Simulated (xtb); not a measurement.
AgCl (SMILES [Cl][Ag]), singlet, geometry from GFN2-xTB (such geometries of metal compounds can be far from the true shape).

xtb was given this input:
```
$ xtb mol.xyz --gfn 1 --chrg 0 --uhf 0 --json

# file mol.xyz
2

Ag    -0.00000000    -0.00000000    -0.58724977
Cl     0.00000000     0.00000000     1.62357288
```

Task: What HOMO-LUMO gap does GFN1-xTB run with xtb give?

Result: 2.88 eV

Task: Estimate the partial charges in atom order that GFN1-xTB returns for this input.

Result: Ag1 0.39, Cl2 -0.39

Task: Estimate the total energy that GFN1-xTB returns for this input.

Result: -16.181721 Ry

Task: Estimate the dipole moment that GFN1-xTB returns for this input.

Result: 6.20 D
